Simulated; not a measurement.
Frontier orbitals of C8H15N (`CCCCCCCC#N`).

Total charge 0; spin multiplicity 1. The structure was optimised at the PBE0-D4/def2-TZVP level. It is one conformer, not always the lowest. Basis def2-TZVPP, the Gaussian-basis code of the program.

Orbital energies of one run (eV). Highest occupied ones, from the top: -11.46, -11.53, -11.71, -11.78, -12.01, -12.19, -12.50, -12.79, -13.02, -13.51, -13.69, -14.23, -14.77, -15.01. Empty: 2.57, 2.97, 3.18, 3.37, 3.52, 3.57.

Question: Which functional gave them?
A. ωB97X-V
B. PBE
C. r2SCANh
D. r2SCAN

Answer: A. HOMO energies: ωB97X-V -11.46, r2SCAN -7.98, r2SCANh -8.48, PBE -7.71 eV.

Wall time of a run on this molecule: PBE0-D4/def2-TZVP relaxation, 48 s. It ran on one NVIDIA H100 GPU, with 5 threads of AMD EPYC 7R13. Shared host and GPU; development build.
